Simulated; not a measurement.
Ligand-field states of cis-[Mn(NCS)2(H2O)4]+ (C₂H₈MnN₂O₄S₂⁺) at its PBE-D4/def2-SVP geometry (relaxed as a triplet).

```
atom   x (Å)   y (Å)   z (Å)
 Mn1   0.099   0.211  -0.241
  N2  -0.169  -1.614  -0.267
  C3  -0.694  -2.613   0.200
  S4  -1.336  -3.953   0.751
  O5   0.496   2.251  -0.468
  H6   0.309   2.684   0.392
  H7  -0.090   2.696  -1.115
  N8  -0.374   0.542   1.514
  C9  -0.508   0.126   2.655
 S10  -0.711  -0.340   4.155
 O11   0.657   0.117  -2.254
 H12   0.592  -0.821  -2.537
 H13   1.589   0.372  -2.417
 O14  -1.793   0.609  -0.801
 H15  -2.294   0.744   0.034
 H16  -2.233  -0.145  -1.248
 O17   2.034  -0.098   0.221
 H18   2.129  -1.069   0.346
 H19   2.297   0.300   1.079
```

CASSCF(4,5) on the Mn 3d shell in def2-SVP, averaged with equal weights over 5 quintets and 12 triplets and 6 singlets, then SC-NEVPT2; no spin–orbit coupling. The space holds no ligand orbitals and no second d shell, so covalent complexes are described poorly.

Q: Estimate the states' energies above the lowest.

A: 
```json
{"state": "quintet 1", "CASSCF (cm⁻¹)": "0", "NEVPT2 (cm⁻¹)": "0"}
{"state": "quintet 2", "CASSCF (cm⁻¹)": "5986", "NEVPT2 (cm⁻¹)": "6757"}
{"state": "quintet 3", "CASSCF (cm⁻¹)": "17210", "NEVPT2 (cm⁻¹)": "19747"}
{"state": "quintet 4", "CASSCF (cm⁻¹)": "19414", "NEVPT2 (cm⁻¹)": "22107"}
{"state": "quintet 5", "CASSCF (cm⁻¹)": "19552", "NEVPT2 (cm⁻¹)": "22402"}
{"state": "triplet 1", "CASSCF (cm⁻¹)": "11524", "NEVPT2 (cm⁻¹)": "8224"}
{"state": "triplet 2", "CASSCF (cm⁻¹)": "12149", "NEVPT2 (cm⁻¹)": "8769"}
{"state": "triplet 3", "CASSCF (cm⁻¹)": "13609", "NEVPT2 (cm⁻¹)": "10571"}
{"state": "triplet 4", "CASSCF (cm⁻¹)": "22333", "NEVPT2 (cm⁻¹)": "21475"}
{"state": "triplet 5", "CASSCF (cm⁻¹)": "24145", "NEVPT2 (cm⁻¹)": "22723"}
{"state": "triplet 6", "CASSCF (cm⁻¹)": "24885", "NEVPT2 (cm⁻¹)": "24078"}
{"state": "triplet 7", "CASSCF (cm⁻¹)": "25412", "NEVPT2 (cm⁻¹)": "24054"}
{"state": "triplet 8", "CASSCF (cm⁻¹)": "25763", "NEVPT2 (cm⁻¹)": "24188"}
{"state": "triplet 9", "CASSCF (cm⁻¹)": "26906", "NEVPT2 (cm⁻¹)": "26028"}
{"state": "triplet 10", "CASSCF (cm⁻¹)": "27123", "NEVPT2 (cm⁻¹)": "26285"}
{"state": "triplet 11", "CASSCF (cm⁻¹)": "28032", "NEVPT2 (cm⁻¹)": "27113"}
{"state": "triplet 12", "CASSCF (cm⁻¹)": "28296", "NEVPT2 (cm⁻¹)": "26196"}
{"state": "singlet 1", "CASSCF (cm⁻¹)": "22845", "NEVPT2 (cm⁻¹)": "18884"}
{"state": "singlet 2", "CASSCF (cm⁻¹)": "23524", "NEVPT2 (cm⁻¹)": "19433"}
{"state": "singlet 3", "CASSCF (cm⁻¹)": "23765", "NEVPT2 (cm⁻¹)": "20098"}
{"state": "singlet 4", "CASSCF (cm⁻¹)": "25061", "NEVPT2 (cm⁻¹)": "21036"}
{"state": "singlet 5", "CASSCF (cm⁻¹)": "26228", "NEVPT2 (cm⁻¹)": "23179"}
{"state": "singlet 6", "CASSCF (cm⁻¹)": "31671", "NEVPT2 (cm⁻¹)": "27554"}
```
The lowest NEVPT2 state is a quintet. Run time 1.7 min (2 threads of AMD EPYC 7R13 on a shared host and a share (18 GiB) of an NVIDIA H100 80GB HBM3), peak host memory 1.6 GiB.
